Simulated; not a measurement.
The gradient vanishes at this geometry of PH4.

```xyz
5

P      0.0000     0.0000     0.0000
H      1.3515     0.0000    -0.4357
H      0.0000     1.3515     0.4357
H     -1.3515     0.0000    -0.4357
H      0.0000    -1.3515     0.4357
```
Charge 0, spin multiplicity 2.

A frequency calculation with frozen-core MP2/def2-TZVP, unrestricted follows. What does it show?

First-order saddle, 1054i cm⁻¹. Vibrational wavenumbers (cm⁻¹): 1054i, 998, 1133, 1133, 1464, 2168, 2353, 2353, 2415. The lowest imaginary mode moves mainly H2, H3, H4, H5. Stepping along it and relaxing lowers the energy by 54.8 kJ/mol: the bonds are kept, in a shape that is four-coordinate with largest angles of 170° and 100° (that point against this one: H–P 1.40/1.51 against 1.42 Å; sorted bond angles differing by up to 44°), and the point group is then C2v (minimum). At the final point <S²> of the reference = 0.78.
